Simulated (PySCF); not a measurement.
## A survey of $^{19}$F NMR shifts

Computational details: GFN2-xTB structure, GIAO PBE0/pcSseg-1 shieldings, in PySCF 2.14 (rapidly exchanging positions averaged, single conformer, relativity neglected, no solvent).

Shieldings were converted by a linear fit to measured shifts: $^{19}$F: δ = 146.13 − 0.903σ +14.6 on sp3 carbon (rms 6.0 ppm, 223 shifts, 7.0 ppm with the 5 outliers that the fit left out vs CFCl3, solution or neat liquid). Occasional misses reach two or three times the rms, and more in compound classes unlike the fitted ones.

(1) Give the $^{19}$F shifts of `CC[Si@H]1C=CC=C1CF`, `FCC[SiH2]C(F)(F)F`.

(2) Match the shifts -57.6, -65.8, -85.8, -220.9 ppm to `C#CC[C@@H](C)[Si@H]1C[C@@H]1F`, `NC/C=C\C(F)(F)F`, `CC[C@@H]1C=C(C(F)(F)F)C1=O`, `C[C@@H]1CCO[C@H](F)O1`.

Results:

(1) 
```csv
compound,environment,δ (ppm)
CC[Si@H]1C=CC=C1CF,fluorine on an sp3 carbon,-213.7
[F:1][CH2:2][CH2:3][SiH2:4][C:5]([F:6])([F:7])[F:8],F6/7/8: fluorine of a CF3 group (×3),-59.0
[F:1][CH2:2][CH2:3][SiH2:4][C:5]([F:6])([F:7])[F:8],F1: fluorine on an sp3 carbon,-205.3
```

(2) -57.6: NC/C=C\C(F)(F)F (fluorine of a CF3 group); -65.8: CC[C@@H]1C=C(C(F)(F)F)C1=O (fluorine of a CF3 group); -85.8: C[C@@H]1CCO[C@H](F)O1 (fluorine on an sp3 carbon); -220.9: C#CC[C@@H](C)[Si@H]1C[C@@H]1F (fluorine on an sp3 carbon).

Time and hardware: 6 timed runs behind this (PBE0/pcSseg-1 NMR shielding; inputs of 14 to 20 atoms) took 19 to 81 s of wall time each (median 55 s), on one thread of various Arm Neoverse and Intel Xeon processors (where recorded). Some hosts were shared, so the times are rough.
